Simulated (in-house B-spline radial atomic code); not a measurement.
Atomic self-consistent-field run: Pa V (Pa4+). Computed with a B-spline radial code for spherical atoms: scalar-relativistic (X2C) OLYP, spin-polarised, spherical fractional occupations, Fermi nucleus of rms radius 5.69952 fm.

Command:
```bash
python run_scf.py task.json out
```
Settings (nuclear radius in fm, mass in u):
```
Z                91
configuration    [Rn] 5f1
hamiltonian      x2c
method           optx,lyp
spin_polarised   True
nucleus          fermi
rms_radius       5.69952
atomic_mass      231.03588
speed_of_light   137.035999084
```

Output (hartree, bohr):
```
 radial grid: 73 intervals, B-splines of order 8, outer radius 40.8511 bohr

 iter        energy (Eh)    residual
    1      -27215.305604    1.34e+00
    2      -27219.991793    2.64e-01
    3      -27221.389560    6.89e-02
    4      -27221.479076    2.12e-02
    5      -27221.485950    7.90e-03
    6      -27221.487503    1.28e-03
    7      -27221.487534    3.20e-04
    8      -27221.487537    3.32e-05
    9      -27221.487537    2.94e-06
   10      -27221.487537    3.46e-07

 total energy                    -27221.48754
 kinetic                           33153.6748
 electron-nucleus                 -69986.8169
 Hartree                           10095.5584
 exchange-correlation               -483.9039

 orbital      occ     eigenvalue          <r>       <r^2>       <1/r>       r_max
 1s up      1.000     -4131.7119    0.0129442 0.000241716     138.492    0.007216
 1s down    1.000     -4131.7120    0.0129442 0.000241716     138.492    0.007216
 2s up      1.000      -770.5788    0.0572597  0.00395805     33.0874     0.04891
 2s down    1.000      -770.5788    0.0572597  0.00395804     33.0874     0.04891
 2p up      3.000      -648.1762    0.0532952  0.00349833     24.4111     0.04099
 2p down    3.000      -648.1762    0.0532952  0.00349832     24.4111     0.04099
 3s up      1.000      -194.9947     0.149616   0.0257775     11.6908      0.1391
 3s down    1.000      -194.9911     0.149615   0.0257771     11.6909      0.1391
 3p up      3.000      -160.7200     0.153055   0.0272994     9.42941      0.1409
 3p down    3.000      -160.7164     0.153054    0.027299     9.42952      0.1409
 3d up      5.000      -128.2674     0.140116    0.022959     8.54888      0.1154
 3d down    5.000      -128.2645     0.140115   0.0229584     8.54898      0.1154
 4s up      1.000       -50.3878     0.325802    0.119976     4.90823      0.3103
 4s down    1.000       -50.3853     0.325807    0.119979     4.90805      0.3103
 4p up      3.000       -39.0980     0.349044    0.138526      4.1063      0.3296
 4p down    3.000       -39.0959     0.349046    0.138526      4.1062      0.3296
 4d up      5.000       -26.9320     0.364086     0.15267     3.64812       0.334
 4d down    5.000       -26.9297     0.364082    0.152662     3.64807      0.3341
 5s up      1.000       -12.1976     0.682334    0.520499      2.1355      0.6473
 5s down    1.000       -12.1859     0.681954    0.519905     2.13702      0.6471
 5p up      3.000        -8.7015     0.764268    0.655526     1.79258      0.7157
 5p down    3.000        -8.6855     0.763638    0.654443     1.79439      0.7154
 4f up      7.000       -14.2674     0.361988    0.153668     3.28951      0.2905
 4f down    7.000       -14.2639     0.361966    0.153639     3.28956      0.2905
 5d up      5.000        -4.8214     0.902646    0.924774     1.46737      0.8145
 5d down    5.000        -4.7997     0.901638    0.922858     1.46952      0.8137
 6s up      1.000        -2.9967      1.47656     2.42596    0.910978       1.373
 6s down    1.000        -2.9710      1.47957     2.43628     0.90865       1.375
 6p up      3.000        -2.1014      1.75322     3.43069    0.740555       1.608
 6p down    3.000        -2.0815      1.75975     3.45692    0.737115       1.612
 5f up      1.000        -1.4139      1.37618     2.25077    0.947884        1.08
```

Cost of the run: 0.34 s on 1 thread of Arm Neoverse V2, with other jobs on the host.

One-electron X2C: radii and densities carry no picture-change correction, so inner-shell <1/r> comes out high (for 1s by about 2 % at Z = 33, 5 % at 54, 10 % at 75, 30 % at 118) and <r> low.
